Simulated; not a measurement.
Species: Mc. Configuration: [Rn] 5f14 6d10 7s1 7p3 7d1 (a chosen configuration; the ground configuration is not known). Method: scalar-relativistic Kohn-Sham, Wu-Cohen GGA, spin-unpolarised, spherical densities, finite nucleus; Fermi nuclear charge, rms radius 6.1 fm (estimated from 0.836 A^(1/3) + 0.57 fm); computed with a radial shooting solver on a logarithmic mesh with Libxc functionals.

Radial electron density D(r) = 4 pi r^2 rho(r):

r (bohr),D(r) (e/bohr)
0.003051,170.4
0.003638,179.8
0.004339,185.0
0.005173,185.3
0.006169,180.5
0.007356,171.7
0.008772,161.5
0.01046,153.8
0.01247,153.3
0.01487,163.6
0.01774,184.9
0.02115,212.2
0.02522,235.5
0.03007,243.6
0.03586,231.9
0.04276,208.4
0.05099,192.5
0.0608,200.4
0.0725,226.8
0.08645,243.6
0.1031,226.7
0.1239,186.4
0.1478,167.1
0.1762,180.7
0.2101,190.8
0.2505,161.4
0.2987,110.4
0.3562,81.30
0.4248,81.05
0.5065,80.94
0.604,66.04
0.7202,46.87
0.8588,33.80
1.024,25.83
1.221,19.10
1.456,12.88
1.736,8.018
2.07,4.831
2.469,2.926
2.944,1.772
3.511,1.020
4.186,0.5340
5.032,0.2582
6,0.1498
7.155,0.1195
8.532,0.1083
10.17,0.08698
12.13,0.05125
14.47,0.02385
17.25,0.008831
20.57,0.002395
24.53,0.0004452

D(r) has 5 maxima, at r = 0.00478, 0.0296, 0.0871, 0.203, 0.468 bohr, and minima at 0.0116, 0.0531, 0.148, 0.383 bohr, inside which lie 1.77, 10.48, 30.18, 62.65 electrons.

Time and hardware: the calculation behind this took 0.25 s of wall time on one thread (processor not recorded).
